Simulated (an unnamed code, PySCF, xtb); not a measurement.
Reaction R1 → P1, the anti → gauche conformer change of succinonitrile, each structure at its B3LYP-D3(BJ)/def2-TZVP stationary point, reached from a drawn start; harmonic modes at that level show minima.
P1, C4H4N2 (SMILES N#CCCC#N) (charge 0, multiplicity 1):
```tsv
atom	x (Å)	y (Å)	z (Å)
N	-2.0779	1.6128	-0.6572
C	-1.4918	0.6997	-0.2791
C	-0.7393	-0.4636	0.1749
C	0.7422	-0.4204	-0.2540
C	1.4873	0.6487	0.3998
N	2.0677	1.4839	0.9344
H	-1.2013	-1.3594	-0.2440
H	-0.8144	-0.5331	1.2612
H	1.2103	-1.3733	-0.0006
H	0.8171	-0.2954	-1.3354
```
R1, C4H4N2 (SMILES N#CCCC#N) (charge 0, multiplicity 1):
| atom | x (Å) | y (Å) | z (Å) |
|---|---|---|---|
| N | -1.8836 | 2.2065 | -0.6188 |
| C | -1.3919 | 1.2392 | -0.2404 |
| C | -0.7384 | 0.0224 | 0.2242 |
| C | 0.7387 | -0.0219 | -0.2233 |
| C | 1.3916 | -1.2398 | 0.2393 |
| N | 1.8827 | -2.2082 | 0.6158 |
| H | -1.2755 | -0.8426 | -0.1682 |
| H | -0.8024 | -0.0234 | 1.3125 |
| H | 0.8027 | 0.0255 | -1.3115 |
| H | 1.2761 | 0.8423 | 0.1704 |

| level | reaction energy (meV) | minus MP2/CBS(cc-pVTZ, cc-pVQZ) + ΔCCSD(T)/cc-pVTZ |
|---|---|---|
| GFN1-xTB | 15.7 | -25.2 |
| GFN2-xTB | 31.7 | -9.2 |
| HF/cc-pVDZ | 50.4 | 9.4 |
| r2SCAN-D3(BJ)/def2-TZVPP | 43.7 | 2.7 |
| B97M-V/def2-TZVPP | 41.5 | 0.5 |
| PBE0-D3(BJ)/def2-TZVPP | 44.1 | 3.2 |
| BHLYP-D3(BJ)/def2-TZVPP | 45.1 | 4.2 |
| BHLYP-D4/def2-TZVPP | 42.3 | 1.4 |
| CAM-B3LYP/def2-TZVPP | 49.6 | 8.7 |
| B2PLYP-D3(BJ)/def2-TZVPP | 39.6 | -1.3 |
| MP2/cc-pVQZ | 35.1 | -5.8 |
| MP2/CBS(cc-pVTZ, cc-pVQZ) | 35.4 | -5.6 |
| CCSD(T)/cc-pVDZ | 29.8 | -11.1 |
| MP2/CBS(cc-pVTZ, cc-pVQZ) + ΔCCSD(T)/cc-pVTZ | 41.0 | 0.0 |

 The comparison column counts from a level with limits of its own.

P less R. No zero-point or thermal terms. One arrangement of each flexible species, with no search for the lowest.

Correlated levels freeze the cores. CBS: X⁻³ extrapolation of the correlation energy, Hartree–Fock from the larger set.

The values were computed with the unnamed code (Gaussian orbitals); PySCF for the D3/D4 terms; xtb for the GFN methods. All values are computed, each at the level named.

The unnamed code is a quantum-chemistry and plane-wave program.
